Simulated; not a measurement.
The plutonium ion Pu4+ is in [Rn] 5f(5/2: 4, 7/2: 0). All-electron calculation, Dirac Kohn-Sham, relativistic LDA (MacDonald-Vosko exchange, VWN5 correlation), spin-unpolarised, spherical densities, finite nucleus; Fermi nuclear charge, rms radius of each element as measured or else 0.836 A^(1/3) + 0.57 fm. Program: a radial shooting solver on a logarithmic mesh with Libxc functionals. Sub-shells are occupied by j as written (lower j first in brackets). One electron is removed from 6s1/2, 6p1/2, 5f5/2, 6p3/2 in turn, with full relaxation. Which removal costs least, and what does each cost?

Answer. 5f5/2 51.712 eV; 6p3/2 64.203 eV; 6p1/2 76.166 eV; 6s1/2 96.244 eV. The 5f5/2 electron leaves first.

Timing: 5 timed runs behind this took 0.19 to 0.21 s of wall time each (median 0.2 s), on one thread (processor not recorded).
